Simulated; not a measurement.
Input for the program:
Input:
```yaml
crystal:
  periodic: [false, false, false]
  atoms:
    - {symbol: C, position_ang: [-0.66978341, 0.08307129, 0.00464999]}
    - {symbol: N, position_ang: [0.68771426, -0.10645992, -0.01656633]}
    - {symbol: H, position_ang: [-1.22143766, -0.72376253, -0.47916539]}
    - {symbol: H, position_ang: [-0.95232319, 1.07024451, -0.42758532]}
    - {symbol: H, position_ang: [-1.04357184, 0.25235697, 1.04040653]}
    - {symbol: H, position_ang: [1.10558462, -0.92538143, -0.44685182]}
    - {symbol: H, position_ang: [1.31644869, 0.57333417, 0.40126043]}
basis:
  gaussian:
    orbitals: def2-SVP
hamiltonian:
  xc: blyp
total_charge: 1
magnetization: {spin_polarized: true, initial_magnetization: 1}
```

### Question
What is the computed <S^2> (BLYP/def2-SVP)?

### Answer
0.753

### Question
Estimate the total energy that BLYP/def2-SVP returns for this input.

### Answer
-95.4118 Eh

### Question
Give the number of basis functions at the level BLYP/def2-SVP.

### Answer
53
